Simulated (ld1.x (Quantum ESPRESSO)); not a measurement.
# How hard is this Mg RRKJ potential?

| Item | Value |
| --- | --- |
| Element | Mg |
| Generator | ld1.x (Quantum ESPRESSO) 7.5 |
| Type | norm-conserving RRKJ (Kleinman–Bylander form) |
| Functional | LDA (PZ) |
| Relativity | non-relativistic |
| Frozen core | [Ne] |
| Valence charge | 2 |
| Reference configuration | 3s2 3p0 |
| Partial waves | 3p (bound, empty): rc 3.85 bohr; 3d channel at -0.15 Ry: rc 3.90 bohr; 3s (bound): rc 1.95 bohr |
| Local potential | the s channel |
| Core correction | none |
| rho0 | 0.01 |

The pseudo-atom Hamiltonian at the reference potential is diagonalised in spherical Bessel functions j_l(qr) that vanish at 20 bohr, with q² up to the cutoff. All-electron valence levels (Ry): 3p -0.1018, 3s -0.3513.

Problem. How do the lowest levels (Ry) of each channel move with the cutoff, and are there ghosts?

Solution.

```
cutoff (Ry)     p #1    p #2    d #1    d #2     s #1    f #1  Σ f·Δε (mRy)
          8  -0.1017  0.0462  0.0548  0.1343  -0.3497  0.1094           3.3
         10  -0.1017  0.0462  0.0548  0.1343  -0.3499  0.1094           2.9
         12  -0.1017  0.0461  0.0548  0.1343  -0.3499  0.1094           2.8
         18  -0.1017  0.0461  0.0548  0.1343  -0.3508  0.1094           1.0
         21  -0.1017  0.0461  0.0548  0.1343  -0.3511  0.1094           0.4
         25  -0.1017  0.0461  0.0548  0.1343  -0.3512  0.1094           0.2
        400  -0.1017  0.0461  0.0548  0.1343  -0.3513  0.1094           0.0
```

Result: no extra level below or beside the all-electron valence levels (p, d, s, f tested); 10 mRy is reached at 8 Ry and 1 mRy at 18 Ry.

The calculation behind this took 0.58 s (wall time) on one thread (processor not recorded).
